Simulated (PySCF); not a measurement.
Isomers of C7H10N4.

All values: PBE0/pcSseg-1 (PySCF) at GFN2-xTB geometries, gas phase, one conformer each.

Question: Rank by HOMO energy, lowest first.
A. `[CH3:1][CH:2]([CH3:3])[CH2:4][n:5]1[n:6][cH:7][c:8]([C:9]#[N:10])[n:11]1` with C1–C2–C4–N5 -66°, C2–C4–N5–N6 -76°
B. `[CH3:1][CH2:2][CH2:3][n:4]1[n:5][n:6][c:7]([CH3:8])[c:9]1[C:10]#[N:11]` with C1–C2–C3–N4 -178°, C2–C3–N4–N5 105°
C. `[CH3:1][CH:2]([CH3:3])[CH2:4][n:5]1[n:6][n:7][cH:8][c:9]1[C:10]#[N:11]` with C1–C2–C4–N5 170°, C2–C4–N5–N6 99°
D. `CC(C)(C)N1C=C(C#N)N=N1`

Answer: C (-8.20 eV), A (-8.07 eV), D (-7.92 eV), B (-7.78 eV).

Question: Rank by LUMO energy, lowest first.
A. `[CH3:1][CH:2]([CH3:3])[CH2:4][n:5]1[n:6][n:7][cH:8][c:9]1[C:10]#[N:11]` with C1–C2–C4–N5 170°, C2–C4–N5–N6 99°
B. `[CH3:1][CH2:2][C@@H:3]([CH3:4])[n:5]1[n:6][cH:7][c:8]([C:9]#[N:10])[n:11]1` with C1–C2–C3–C4 175°, C2–C3–N5–N6 120°
C. `[CH3:1][CH2:2][CH2:3][n:4]1[n:5][n:6][c:7]([CH3:8])[c:9]1[C:10]#[N:11]` with C1–C2–C3–N4 -178°, C2–C3–N4–N5 105°
D. `CC(C)(C)n1cc(C#N)nn1`

Answer: A (-1.65 eV), C (-1.50 eV), B (-1.18 eV), D (-0.88 eV).

All values together:

```
                 SMILES  μ (D)  HOMO (eV)  LUMO (eV)  lowest IAO charge (e)  highest IAO charge (e)  lowest Hirshfeld charge (e)  highest Hirshfeld charge (e)
CC[C@@H](C)n1ncc(C#N)n1   4.90      -8.08      -1.18             -0.426 (C)              +0.187 (H)                   -0.205 (N)                    +0.123 (N)
       CCCn1nnc(C)c1C#N   1.61      -7.78      -1.50             -0.439 (C)              +0.175 (H)                   -0.204 (N)                    +0.076 (C)
     CC(C)Cn1ncc(C#N)n1   5.08      -8.07      -1.18             -0.423 (C)              +0.188 (H)                   -0.205 (N)                    +0.119 (N)
       CC(C)Cn1nncc1C#N   2.25      -8.20      -1.65             -0.424 (C)              +0.187 (H)                   -0.198 (N)                  +0.077 (C/H)
   CC(C)(C)n1cc(C#N)nn1   7.67      -7.92      -0.88             -0.427 (C)              +0.189 (H)                   -0.210 (N)                    +0.081 (C)
```

Conformers: `[CH3:1][CH2:2][C@@H:3]([CH3:4])[n:5]1[n:6][cH:7][c:8]([C:9]#[N:10])[n:11]1` with C1–C2–C3–C4 175°, C2–C3–N5–N6 120°; `[CH3:1][CH2:2][CH2:3][n:4]1[n:5][n:6][c:7]([CH3:8])[c:9]1[C:10]#[N:11]` with C1–C2–C3–N4 -178°, C2–C3–N4–N5 105°; `[CH3:1][CH:2]([CH3:3])[CH2:4][n:5]1[n:6][cH:7][c:8]([C:9]#[N:10])[n:11]1` with C1–C2–C4–N5 -66°, C2–C4–N5–N6 -76°; `[CH3:1][CH:2]([CH3:3])[CH2:4][n:5]1[n:6][n:7][cH:8][c:9]1[C:10]#[N:11]` with C1–C2–C4–N5 170°, C2–C4–N5–N6 99°.

Timing: 5 timed runs behind this (PBE0/pcSseg-1 NMR shielding; inputs of 21 atoms) took 51 s to 3.3 min of wall time each (median 2.5 min), on one thread of Arm Neoverse V1 (where recorded). Some hosts were shared, so the times are rough.
